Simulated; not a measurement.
The dysprosium ion Dy2+, configuration [Xe] 4f10. Calculated with a radial shooting solver on a logarithmic mesh with Libxc functionals: Dirac Kohn-Sham, LDA (Slater exchange, Perdew-Wang correlation), spin-unpolarised, spherical densities, point nucleus; open shells are shared between the two j in proportion to 2j + 1.

Spin-orbit splittings of the eigenvalues, e(l+1/2) - e(l-1/2), with zeta = 2 splitting/(2l+1) and mean radii in bohr:

shell  occ.  splitting (eV)  zeta (eV)  <r> j=l-1/2  <r> j=l+1/2
2p        6           799.3      532.9      0.07440      0.08146
3p        6           165.9      110.6       0.2239       0.2373
3d       10           36.27      14.51       0.2097       0.2139
4p        6           37.26      24.84       0.5405       0.5715
4d       10           6.745      2.698       0.6039       0.6149
4f       10          0.8840     0.2526       0.8565       0.8743
5p        6           4.784      3.189        1.464        1.568

Cost: the calculation behind this took 0.15 s (wall time) on one thread (processor not recorded).
